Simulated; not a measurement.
Calculated with an electronic-structure code (gas phase, PBE0-D4/def2-TZVP geometries, no zero-point term in ΔE). CCSD(T)/CBS is the MP2 limit (def2-TZVPP, def2-QZVPP) plus CCSD(T) − MP2 in def2-TZVPP, frozen cores. DFT in def2-TZVPP. For Ge outer-core shells are correlated without core-valence functions, which leaves a few kJ/mol of doubt a bond. Scalar relativity is left out up to krypton. One conformer a species, not always the lowest.

Consider the ligand exchange at the Si–N bond: `C[SiH2]N[SiH2]F` + `C[NH][GeH3]` → `C[N]([GeH3])[SiH2]F` + `C[SiH2]N`.

```tsv
level	ΔE (kJ/mol)	difference from CCSD(T)/CBS
revPBE-D4	0.5	1.2
BLYP-D4	0.1	0.8
ωB97X-V	0.5	1.2
ωB97M-V	-0.1	0.6
r2SCANh	1.8	2.5
BHLYP	3.8	4.5
CAM-B3LYP	2.4	3.1
MP2/def2-TZVPP	-2.9	-2.2
CCSD(T)/def2-TZVPP	-1.2	-0.5
SCS-MP2/def2-QZVPP	-0.8	-0.1
CCSD(T)/CBS	-0.7	0
```

Largest T1 diagnostic among the species: 0.012.

In def2-TZVPP, CCSD(T) changes the Hartree–Fock value by −7.9 kJ/mol (the triples alone add −1.2 kJ/mol) and MP2 changes it by −9.7 kJ/mol. The D4 term adds −3.2 kJ/mol with B3LYP and −1.7 kJ/mol with PBE0; it sums over pairs of atoms, weighted by their polarisabilities, and B3LYP, whose exchange is more repulsive, gets the larger term.

B3LYP here is the variant with VWN-RPA as its local correlation; programs differ in this.

CCSD(T)/CBS has its own doubt, a few kJ/mol and more with outer-core shells, so smaller differences from it don't rank the levels.

Wall-clock times of runs on species here (10 to 13 atoms): revPBE-D4/def2-TZVPP single point (4 runs), 1.4 to 9.5 s each on 2 to 4 threads, plus one NVIDIA H100 GPU for one of the runs; PBE0-D4/def2-TZVP vibrational analysis (4 runs), 96 s to 2.8 min each on 2 to 4 threads, plus one NVIDIA H100 GPU for one of the runs. The processor was Intel Xeon Platinum 8581C (where recorded). Some hosts and some GPUs were shared with other jobs. The program was a development build.
